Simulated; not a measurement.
The program was given this input:
Input:
```yaml
crystal:
  periodic: [false, false, false]
  atoms:
    - {symbol: C, position_ang: [-0.01011930, 0.88481522, -0.03777061]}
    - {symbol: C, position_ang: [0.76315111, -0.35067630, 0.05689274]}
    - {symbol: C, position_ang: [-0.75522711, -0.36829202, 0.05102229]}
    - {symbol: H, position_ang: [-0.01634672, 1.66492132, -0.76796371]}
    - {symbol: H, position_ang: [1.31462689, -0.70645278, -0.80771786]}
    - {symbol: H, position_ang: [1.25200813, -0.59394256, 0.99113267]}
    - {symbol: H, position_ang: [-1.24551713, -0.62291802, 0.98147659]}
    - {symbol: H, position_ang: [-1.29159938, -0.73668936, -0.81779420]}
basis:
  gaussian:
    orbitals: aug-pcseg-1.json
hamiltonian:
  xc: pbe0
magnetization: {spin_polarized: true, initial_magnetization: 1}
```
The basis file holds aug-pcseg-1 in the JSON format of the Basis Set Exchange.

Give the <S^2> at the level the program with PBE0/aug-pcseg-1.

0.754

Estimate the total energy that PBE0/aug-pcseg-1 returns for this input.

-117.0497 Eh
